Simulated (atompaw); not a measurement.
## Logarithmic derivatives: lutetium, PAW (atompaw)

Lu, PAW, made with atompaw 4.2.0.5 (PBEsol, scalar-relativistic). Core [Kr] 4d10, reference 4f14 5s2 5p6 5d1 6s2 6p0. Waves: 5s (bound): rc 1.95 bohr; 6s (bound): rc 2.85 bohr; 5p (bound): rc 1.85 bohr; 6p (bound, empty): rc 2.85 bohr; 5d (bound): rc 2.85 bohr; 5d channel at 0.9 Ry: rc 2.85 bohr; 4f (bound): rc 1.35 bohr; 4f channel at 0.25 Ry: rc 1.35 bohr. Local part: vpsmatchnc scheme with l = 4 at 1 Ry, radius 2.15 bohr. Core correction: smooth core density matched at 2.10 bohr. Augmentation charge: sinc compensation charge, radius 2.75 bohr; PAW radius 2.85 bohr; waves and projectors: custom polynom2 7 10 vanderbiltortho.

The phase is arctan(r·u′/u) with u = r·R(r), unwrapped; energies in Ry, scanned from -6 to 5 Ry. A pole is an energy at which the radial function vanishes at the test radius. The pseudo phase is shifted by a multiple of π to meet the all-electron one at the reference energy, and phase errors are pseudo minus all-electron; the curves can meet again beyond the range given. Levels narrower than the energy grid can be missing from the lists of poles.

Q: For each channel, where are the poles, and over which energies does the pseudopotential scatter like the atom?

A:

```json
{"channel": "s", "radius (bohr)": "2.85", "reference energy (Ry)": "-0.34", "poles, all-electron": "-4.46, 2.01", "poles, pseudo": "-4.46, 1.07, 3.28", "unbroken range about the reference energy with phases within 0.05 rad": "below 0.4", "phase error 1 Ry above the reference energy (rad)": "-0.066"}
{"channel": "p", "radius (bohr)": "2.85", "reference energy (Ry)": "-0.10", "poles, all-electron": "-2.23, 3.46", "poles, pseudo": "-2.23, 1.55", "unbroken range about the reference energy with phases within 0.05 rad": "below 0.4", "phase error 1 Ry above the reference energy (rad)": "-0.367"}
{"channel": "d", "radius (bohr)": "2.85", "reference energy (Ry)": "-0.13", "poles, all-electron": "0.57", "poles, pseudo": "0.57", "unbroken range about the reference energy with phases within 0.05 rad": "below 2.9", "phase error 1 Ry above the reference energy (rad)": "+0.000"}
{"channel": "f", "radius (bohr)": "2.85", "reference energy (Ry)": "-0.71", "poles, all-electron": "-0.70, 3.57", "poles, pseudo": "-0.70, 3.61", "unbroken range about the reference energy with phases within 0.05 rad": "the whole range", "phase error 1 Ry above the reference energy (rad)": "+0.000"}
```

Phases in the d channel:

| E (Ry) | all-electron | pseudo |
| --- | --- | --- |
| -6.00 | 1.426 | 1.427 |
| -5.76 | 1.423 | 1.423 |
| -5.52 | 1.420 | 1.420 |
| -5.28 | 1.416 | 1.417 |
| -5.04 | 1.413 | 1.413 |
| -4.80 | 1.409 | 1.409 |
| -4.56 | 1.404 | 1.404 |
| -4.32 | 1.399 | 1.400 |
| -4.08 | 1.394 | 1.394 |
| -3.84 | 1.388 | 1.389 |
| -3.60 | 1.382 | 1.382 |
| -3.36 | 1.375 | 1.375 |
| -3.12 | 1.367 | 1.367 |
| -2.88 | 1.357 | 1.358 |
| -2.64 | 1.347 | 1.347 |
| -2.40 | 1.334 | 1.335 |
| -2.16 | 1.319 | 1.320 |
| -1.92 | 1.301 | 1.301 |
| -1.68 | 1.278 | 1.278 |
| -1.44 | 1.247 | 1.248 |
| -1.20 | 1.204 | 1.204 |
| -0.96 | 1.138 | 1.138 |
| -0.72 | 1.019 | 1.019 |
| -0.48 | 0.749 | 0.749 |
| -0.24 | -0.055 | -0.055 |
| 0.00 | -1.035 | -1.035 |
| 0.24 | -1.386 | -1.386 |
| 0.48 | -1.534 | -1.534 |
| 0.72 | -1.620 | -1.620 |
| 0.96 | -1.684 | -1.684 |
| 1.20 | -1.739 | -1.739 |
| 1.44 | -1.795 | -1.795 |
| 1.68 | -1.860 | -1.860 |
| 1.92 | -1.943 | -1.944 |
| 2.16 | -2.065 | -2.067 |
| 2.40 | -2.269 | -2.275 |
| 2.64 | -2.649 | -2.671 |
| 2.88 | -3.278 | -3.326 |
| 3.12 | -3.847 | -3.894 |
| 3.36 | -4.162 | -4.199 |
| 3.60 | -4.332 | -4.364 |
| 3.84 | -4.435 | -4.464 |
| 4.08 | -4.503 | -4.531 |
| 4.32 | -4.551 | -4.581 |
| 4.56 | -4.588 | -4.620 |
| 4.80 | -4.618 | -4.654 |

Timing: the atompaw run behind this needed 8.3 s on one thread (processor not recorded).
